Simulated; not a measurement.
Al(NMe3)H3 (C₃H₁₂AlN). Charge 0, multiplicity 1. Geometry PBE-D4/def2-SVP.

```xyz
17

Al   -0.9442   -0.4088   -1.6523
C     0.8843    1.2509   -0.0834
C    -0.9251    0.2553    1.1968
C     0.9443   -1.1152    0.4674
N     0.0734    0.0317    0.1282
H     1.4462    1.5203    0.8392
H     0.2188    2.0889   -0.3655
H     1.5990    1.0768   -0.9103
H    -1.5902    1.0914    0.9077
H    -1.5407   -0.6562    1.3196
H    -0.4271    0.4972    2.1627
H     0.3239   -2.0242    0.5845
H     1.6635   -1.2850   -0.3565
H     1.5027   -0.9255    1.4116
H     0.3191   -0.6280   -2.6407
H    -1.7924    0.9592   -1.8263
H    -1.7555   -1.7288   -1.1828
```

Another isomer (singlet) lies 1.78 eV lower at PBE0-D4/def2-TZVP; other spin states weren't run for this one.

**Question.** Estimate the orbital energies around the gap (eV) with LDA (SPW92)/def2-TZVP, r2SCAN-D4/def2-TZVP, PBE0-D4/def2-SVP, r2SCAN0-D4/def2-TZVP, ωB97M-V/def2-TZVP.

**Answer.** 
```tsv
orbital	LDA (SPW92)/def2-TZVP	r2SCAN-D4/def2-TZVP	PBE0-D4/def2-SVP	r2SCAN0-D4/def2-TZVP	ωB97M-V/def2-TZVP
HOMO−13	-18.28	-19.23	-20.56	-21.27	-23.39
HOMO−12	-15.46	-16.30	-17.48	-18.15	-20.31
HOMO−11	-13.03	-13.38	-14.74	-15.03	-17.36
HOMO−10	-12.51	-12.85	-14.11	-14.36	-16.55
HOMO−9	-12.51	-12.85	-14.11	-14.36	-16.55
HOMO−8	-10.53	-10.88	-12.05	-12.30	-14.49
HOMO−7	-10.53	-10.88	-12.05	-12.30	-14.49
HOMO−6	-9.71	-10.03	-11.18	-11.41	-13.55
HOMO−5	-9.71	-9.99	-11.15	-11.33	-13.49
HOMO−4	-9.63	-9.99	-11.15	-11.33	-13.49
HOMO−3	-9.11	-9.33	-10.46	-10.71	-13.05
HOMO−2	-7.27	-7.50	-8.56	-8.76	-10.87
HOMO−1	-6.16	-6.41	-7.29	-7.55	-9.61
HOMO	-6.16	-6.41	-7.29	-7.55	-9.61
LUMO	-0.76	0.00	0.64	0.63	1.84
LUMO+1	0.29	1.15	1.73	1.67	2.57
LUMO+2	0.77	1.55	2.29	2.11	3.07
LUMO+3	0.77	1.55	2.29	2.11	3.07
LUMO+4	0.79	1.57	2.59	2.27	3.41
LUMO+5	1.30	2.19	2.83	2.83	3.87
```

Run times: 5 timed runs behind this (inputs of 17 atoms) took 2.6 to 18 s of wall time each (median 9 s), on 4 threads of Arm Neoverse N1. Among them: PBE0-D4/def2-SVP single point, 2.9 s; r2SCAN-D4/def2-TZVP single point, 9 s; r2SCAN0-D4/def2-TZVP single point, 10 s; wB97M-V/def2-TZVP single point, 18 s. Launch command: `dft run in.yaml --threads 4 --pin off --events-out ev --progress --plain --max-ram 4787MiB`. The times give a sense of scale, and aren't a controlled comparison. The hosts were shared with other jobs. The program was a development build.
